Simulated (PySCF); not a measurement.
# Radial density of Fr⁺ (francium, charge +1)

revPBE, [Rn], closed-shell 1S. Computed with PySCF 2.14 in aug-cc-pVTZ-X2C, with scalar relativity by spin-free X2C-1e.

```tsv
r (bohr)	4πr²ρ (e/bohr)
0.0181	108.2
0.0304	139.1
0.0511	164.5
0.0860	132.1
0.145	152.5
0.243	94.82
0.409	88.05
0.688	33.43
1.16	15.27
1.95	5.774
3.28	1.062
5.51	0.01851
9.27	3.054e-05
```

Densities and radii are taken from the X2C orbitals without a picture-change correction, which distorts them close to the nucleus.

Spin-orbit coupling, which splits the p, d and f shells strongly at this Z, is absent.
